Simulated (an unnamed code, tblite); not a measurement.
Species of one formula, C₄H₁₆Cl₂MnN₄ (sextet), each relaxed with PBE-D4/def2-SVP in the unnamed code.

The xTB rows come from tblite. Correlated methods freeze 23 core orbitals; core or outer-core shells of Mn are correlated, in sets that lack core-valence functions. Single mean-field runs in def2-TZVP are fitted with def2-universal-jkfit.

Other spin states weren't relaxed.

A: trans-MnCl2(en)2 (C4H16Cl2MnN4)

B: cis-MnCl2(en)2 (C4H16Cl2MnN4)

Estimate their order by electronic energy at RPA@PBE/def2-TZVP, counted from the lowest.

A (0.0) < B (33.5), in kJ/mol.

Do the other levels pick the same lowest one?

All that were run do. Energies above each level's lowest (kJ/mol):

```json
{"level": "GFN1-xTB", "A": "0.0", "B": "21.9"}
{"level": "GFN2-xTB", "A": "0.0", "B": "8.3"}
{"level": "HF/def2-TZVP", "A": "0.0", "B": "36.7"}
{"level": "PBE-D4/def2-SVP", "A": "0.0", "B": "22.9"}
{"level": "PBE-D4/def2-TZVP", "A": "0.0", "B": "27.1"}
{"level": "BLYP-D4/def2-TZVP", "A": "0.0", "B": "28.1"}
{"level": "r2SCAN-D4/def2-TZVP", "A": "0.0", "B": "30.8"}
{"level": "PBE0-D4/def2-SVP", "A": "0.0", "B": "27.0"}
{"level": "PBE0-D4/def2-TZVP", "A": "0.0", "B": "30.9"}
{"level": "RPA@PBE/def2-TZVP", "A": "0.0", "B": "33.5"}
{"level": "MP2/def2-TZVP", "A": "0.0", "B": "33.5"}
```
Point groups (tolerance 0.1 Å): A D2, B not assigned. A and B have the same bonds, so they are conformers or stereoisomers.

The unnamed code was a development build.
